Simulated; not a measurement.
## Nudged elastic band run: AlH4NSSi

Input file:

```yaml
crystal:
  periodic: [false, false, false]
  atoms:
    - { symbol: "N", position_ang: [-1.076024, 1.887592, -0.304009] }
    - { symbol: Al, position_ang: [-0.235852, 0.330611, -0.189209] }
    - { symbol: Si, position_ang: [0.998247, -1.476536, 0.597227] }
    - { symbol: S, position_ang: [0.155191, -1.397355, -1.485272] }
    - { symbol: H, position_ang: [-1.135962, 2.572447, 0.452178] }
    - { symbol: H, position_ang: [-1.56686, 2.227287, -1.134508] }
    - { symbol: H, position_ang: [2.501894, -1.572607, 0.608061] }
    - { symbol: H, position_ang: [0.451565, -2.62854, 1.399731] }
basis:
  gaussian: { orbitals: def2-SVP }
hamiltonian:
  xc: pbe
  dispersion: d4
neb:
  order_check: false
  images: 2
  f_tol: 0.05
  max_iterations: 60
  climbing: true
  final_atoms:
    - { symbol: "N", position_ang: [-1.07669996, 1.88778628, -0.30355604] }
    - { symbol: Al, position_ang: [-0.23258816, 0.33356358, -0.1806906] }
    - { symbol: Si, position_ang: [0.99992993, -1.47811203, 0.59841693] }
    - { symbol: S, position_ang: [0.15447835, -1.39175065, -1.48235329] }
    - { symbol: H, position_ang: [-1.56249934, 2.21932305, -1.1403299] }
    - { symbol: H, position_ang: [-1.14452009, 2.57828049, 0.44668902] }
    - { symbol: H, position_ang: [2.50369085, -1.57520767, 0.607693] }
    - { symbol: H, position_ang: [0.45040743, -2.63098406, 1.39832988] }
  initial_path:
    images:
      - { positions_ang: [[-1.076024, 1.887592, -0.304009], [-0.235852, 0.330611, -0.189209], [0.998247, -1.476536, 0.597227], [0.155191, -1.397355, -1.485272], [-1.135962, 2.572447, 0.452178], [-1.56686, 2.227287, -1.134508], [2.501894, -1.572607, 0.608061], [0.451565, -2.62854, 1.399731]] }
      - { positions_ang: [[-0.88040602, 1.95513163, -0.41907503], [-0.40542717, 0.20946999, -0.37912638], [0.9109504, -1.47415038, 0.52361454], [0.34691515, -1.5904473, -1.51041383], [-0.86545942, 2.40792167, 0.51798777], [-1.73533672, 2.20038437, -0.84574689], [2.38997948, -1.26357869, 0.66957329], [0.33098328, -2.5018323, 1.38738553]] }
      - { positions_ang: [[-0.88063134, 1.95519639, -0.41892404], [-0.40433922, 0.21045419, -0.37628691], [0.91151138, -1.47467572, 0.52401118], [0.3466776, -1.58857919, -1.50944093], [-1.00763853, 2.29021369, -0.0128482], [-1.59455675, 2.3173822, -0.31868121], [2.39057843, -1.26444558, 0.66945062], [0.33059743, -2.50264698, 1.38691849]] }
      - { positions_ang: [[-1.07669996, 1.88778628, -0.30355604], [-0.23258816, 0.33356358, -0.1806906], [0.99992993, -1.47811203, 0.59841693], [0.15447835, -1.39175065, -1.48235329], [-1.56249934, 2.21932305, -1.1403299], [-1.14452009, 2.57828049, 0.44668902], [2.50369085, -1.57520767, 0.607693], [0.45040743, -2.63098406, 1.39832988]] }
```

Launched with:

```bash
$ dft run input.yaml --threads 1 --pin off --max-ram 2048MiB --backend cpu --events-out ev --progress --plain --runs-dir out
```

Output, in part (warnings, iteration lines, the closing report on the highest movable image, with atoms numbered from 0):

```
NEB end point (image 0): max|allowed force component| = 9.492e-3 eV/Å (the criterion of neb.relax_end_points is 1.000e-2)
NEB end point (image 3): max|allowed force component| = 4.319e-3 eV/Å (the criterion of neb.relax_end_points is 1.000e-2)
NEB iter   1: max|band force component| = 9.436e1 eV/Å  barrier→ = 23.4654 eV  barrier← = 23.4655 eV  Δτ_max = 0.1675 Å  (112 SCF iters)
NEB iter   2: max|band force component| = 2.871e1 eV/Å  barrier→ = 9.7129 eV  barrier← = 9.7130 eV  Δτ_max = 0.1856 Å  (62 SCF iters)
NEB iter   3: max|band force component| = 1.785e1 eV/Å  barrier→ = 6.8904 eV  barrier← = 6.8905 eV  Δτ_max = 0.1816 Å  (60 SCF iters)
NEB iter   4: max|band force component| = 8.083e0 eV/Å  barrier→ = 4.0543 eV  barrier← = 4.0544 eV  Δτ_max = 0.1821 Å  (62 SCF iters)
NEB iter   5: max|band force component| = 4.464e0 eV/Å  barrier→ = 2.5425 eV  barrier← = 2.5426 eV  Δτ_max = 0.1626 Å  (63 SCF iters)
NEB iter   6: max|band force component| = 3.221e0 eV/Å  barrier→ = 1.8388 eV  barrier← = 1.8389 eV  Δτ_max = 0.1917 Å  (63 SCF iters)
NEB iter   7: max|band force component| = 4.579e0 eV/Å  barrier→ = 2.1633 eV  barrier← = 2.1634 eV  Δτ_max = 0.0966 Å  (63 SCF iters)
NEB iter   8: max|band force component| = 4.356e0 eV/Å  barrier→ = 1.5147 eV  barrier← = 1.5148 eV  Δτ_max = 0.0993 Å  (59 SCF iters)
NEB iter   9: max|band force component| = 2.834e0 eV/Å  barrier→ = 0.7705 eV  barrier← = 0.7706 eV  Δτ_max = 0.2000 Å  (65 SCF iters)
NEB iter  10: max|band force component| = 2.273e0 eV/Å  barrier→ = 0.3952 eV  barrier← = 0.3953 eV  Δτ_max = 0.1339 Å  (62 SCF iters)
NEB iter  11: max|band force component| = 8.379e-1 eV/Å  barrier→ = 0.2545 eV  barrier← = 0.2546 eV  Δτ_max = 0.1331 Å  (57 SCF iters)
NEB iter  12: max|band force component| = 4.565e-1 eV/Å  barrier→ = 0.1910 eV  barrier← = 0.1911 eV  CI = image 2  Δτ_max = 0.1972 Å  (63 SCF iters)
NEB iter  13: max|band force component| = 1.914e-1 eV/Å  barrier→ = 0.2334 eV  barrier← = 0.2335 eV  CI = image 2  Δτ_max = 0.1968 Å  (61 SCF iters)
NEB iter  14: max|band force component| = 1.623e-1 eV/Å  barrier→ = 0.2520 eV  barrier← = 0.2520 eV  CI = image 2  Δτ_max = 0.0308 Å  (61 SCF iters)
NEB iter  15: max|band force component| = 1.022e-1 eV/Å  barrier→ = 0.2482 eV  barrier← = 0.2482 eV  CI = image 2  Δτ_max = 0.0639 Å  (57 SCF iters)
NEB iter  16: max|band force component| = 7.882e-2 eV/Å  barrier→ = 0.2485 eV  barrier← = 0.2485 eV  CI = image 2  Δτ_max = 0.0217 Å  (57 SCF iters)
NEB iter  17: max|band force component| = 2.337e-2 eV/Å  barrier→ = 0.2466 eV  barrier← = 0.2467 eV  CI = image 2  Δτ_max = 0.0000 Å  (118 SCF iters)
Total energy: -26843.45338483 eV, -986.4787167463 hartree
Atom 0 at    -1.106338     1.873891    -0.445597 Å, force    -0.010318     0.023468     0.009301 eV/Å
Atom 1 at    -0.244112     0.318518    -0.274728 Å, force    -0.005240     0.013897    -0.002291 eV/Å
Atom 2 at     0.977403    -1.449911     0.650317 Å, force     0.003912    -0.008198    -0.014109 eV/Å
Atom 3 at     0.243889    -1.418022    -1.498646 Å, force     0.000182     0.001710    -0.000192 eV/Å
Atom 4 at    -0.625160     2.773127    -0.530547 Å, force     0.018355    -0.012524    -0.005720 eV/Å
Atom 5 at    -2.042705     2.033732    -0.064818 Å, force    -0.007062    -0.017819    -0.001749 eV/Å
Atom 6 at     2.481436    -1.558748     0.709575 Å, force    -0.004953    -0.001546     0.006307 eV/Å
Atom 7 at     0.407786    -2.629688     1.398644 Å, force     0.005123     0.001012     0.008453 eV/Å
Dipole moment:    -0.225243     0.623387     0.292922 e Å
```

The forces met the threshold. Another band between the same ends (5 images) ends at a top of the same energy, where a vibrational analysis finds 1 clearly imaginary mode. So few images can step over the top or miss a turn of the path.

Final band (atoms are numbered from 1 in the order of the input):

```csv
image,path coordinate (Å),energy (kcal/mol),dihedral H6–N1–Al2–S4 (°)
0,0.00,0.0,0
1,0.85,2.7,45
2,1.69,5.7,104
3,3.29,0.0,180
```

Run time: 3.4 min on 1 CPU thread of a shared host.
